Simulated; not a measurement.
Reaction (formal hydrolysis of a Zn–N bond): `C[N](C)[Zn][NH2]` + H₂O → `[NH2][Zn][OH]` + `CNC`

Program: an electronic-structure code. Geometries: PBE0-D4/def2-TZVP. ΔE: electronic, gas phase. CBS: MP2 limit from def2 TZ/QZ plus the TZ coupled-cluster correction, frozen cores. This one scheme is used for every species. Functionals use def2-TZVPP. B3LYP here is the variant with VWN-RPA as its local correlation; programs differ in this. HSE06 is defined as in plane-wave codes. Scalar relativity is left out up to krypton. One conformer a species, not always the lowest.

```
             level  ΔE (kJ/mol)  difference from CCSD(T)/CBS
       LDA (SPW92)        -24.9                          7.3
            PBE-D4        -31.1                          1.1
         revPBE-D4        -29.8                          2.4
           BLYP-D4        -33.2                         -1.0
         r2SCAN-D4        -34.3                         -2.1
            B97M-V        -39.2                         -7.0
          B3LYP-D4        -33.5                         -1.3
        r2SCAN0-D4        -33.6                         -1.4
          HSE06-D4        -31.2                          1.0
      CAM-B3LYP-D4        -35.3                         -3.1
           ωB97X-V        -35.9                         -3.7
           ωB97M-V        -33.8                         -1.6
            B2PLYP        -37.2                         -5.0
          PBE-QIDH        -32.6                         -0.4
               PBE        -35.7                         -3.5
            revPBE        -39.1                         -6.9
              BLYP        -42.3                        -10.1
            r2SCAN        -35.7                         -3.5
              PBE0        -35.3                         -3.1
             B3LYP        -40.8                         -8.6
           r2SCANh        -35.5                         -3.3
           r2SCAN0        -35.3                         -3.1
             BHLYP        -42.0                         -9.8
         CAM-B3LYP        -39.7                         -7.5
           LC-ωPBE        -35.8                         -3.6
RPA@PBE/def2-TZVPP        -31.5                          0.7
       HF/def2-SVP        -38.7                         -6.5
     CCSD/def2-SVP        -29.4                          2.8
  CCSD(T)/def2-SVP        -27.2                          5.0
     HF/def2-TZVPP        -49.0                        -16.8
    MP2/def2-TZVPP        -28.2                          4.0
SCS-MP2/def2-TZVPP        -33.4                         -1.2
   CCSD/def2-TZVPP        -33.6                         -1.4
CCSD(T)/def2-TZVPP        -30.9                          1.3
     HF/def2-QZVPP        -50.7                        -18.5
    MP2/def2-QZVPP        -29.6                          2.6
SCS-MP2/def2-QZVPP        -34.8                         -2.6
      HF/CBS(def2)        -51.0                        -18.8
     MP2/CBS(def2)        -29.5                          2.7
    CCSD/CBS(def2)        -35.0                         -2.8
       CCSD(T)/CBS        -32.2                            0
```

Largest T1 diagnostic among the species: 0.017.

In def2-TZVPP, CCSD(T) changes the Hartree–Fock value by +18.1 kJ/mol (the triples alone add +2.8 kJ/mol) and MP2 by +20.8 kJ/mol. At CCSD(T), def2-SVP lies +5.0 kJ/mol from the extrapolated value and def2-TZVPP +1.3 kJ/mol. The D4 term adds +7.3 kJ/mol with B3LYP and +4.2 kJ/mol with PBE0; it sums over pairs of atoms, weighted by their polarisabilities, and B3LYP, whose exchange is more repulsive, gets the larger term.

CCSD(T)/CBS has its own doubt, a few kJ/mol, so smaller differences from it don't rank the levels.

Wall-clock times of runs on species here (3 to 13 atoms): CCSD(T)/def2-SVP single point (2 runs), 0.15 to 1.4 s each on 2 threads; BLYP-D4/def2-TZVPP single point (4 runs), 0.2 to 4.1 s each on 2 to 4 threads; CAM-B3LYP-D4/def2-TZVPP single point (4 runs), 0.25 to 8.5 s each on 2 to 4 threads; LC-wPBE/def2-TZVPP single point (2 runs), 2.1 to 6 s each on 4 threads; MP2/def2-QZVPP single point, 12 s on 2 threads; PBE0-D4/def2-TZVP vibrational analysis (4 runs), 0.8 s to 5.4 min each on 2 to 4 threads. The processor was Arm Neoverse V1 (where recorded). Some hosts were shared, so the times are rough. The program was a development build.
